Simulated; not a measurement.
The neptunium ion Np53+, configuration [Kr] 4d4. All-electron calculation, non-relativistic Kohn-Sham, PBE, spin-polarised, spherical densities, point nucleus; open shells are filled with parallel spins first (spin-orbit coupling, left out, can overturn this in heavy ions); relativity is left out, which matters for an element this heavy. Program: a radial shooting solver on a logarithmic mesh with Libxc functionals.

Normalised radial functions P(r) = r R(r), r in bohr:

r,3d up,4p up
0.0006843,0.0000,0.0022
0.0008699,0.0000,0.0035
0.001106,0.0001,0.0056
0.001406,0.0001,0.0088
0.001787,0.0003,0.0140
0.002254,0.0005,0.0219
0.002865,0.0010,0.0343
0.003642,0.0020,0.0535
0.00463,0.0041,0.0825
0.005886,0.0081,0.1255
0.007483,0.0158,0.1879
0.009513,0.0305,0.2753
0.01209,0.0579,0.3920
0.01537,0.1078,0.5378
0.01954,0.1955,0.7016
0.02465,0.3373,0.8496
0.03133,0.5699,0.9381
0.03983,0.9161,0.8815
0.05063,1.3840,0.5957
0.06437,1.9362,0.0485
0.08183,2.4637,-0.6571
0.104,2.7895,-1.2271
0.1322,2.7347,-1.2514
0.1681,2.2435,-0.4819
0.2137,1.4763,0.8257
0.2717,0.7393,1.9048
0.3426,0.2736,2.0724
0.4356,0.0639,1.4023
0.5537,0.0087,0.5872
0.7039,0.0006,0.1420
0.8948,0.0000,0.0176

3d up: eigenvalue -6407.1 eV, 0 radial nodes, <r> = 0.137 bohr, 90 % of the charge inside 0.209 bohr. 4p up: eigenvalue -3319.8 eV, 2 radial nodes at r = 0.0655, 0.185 bohr, <r> = 0.320 bohr, 90 % of the charge inside 0.455 bohr.

Timing: the run behind this took 0.19 s of wall time on one thread (processor not recorded).
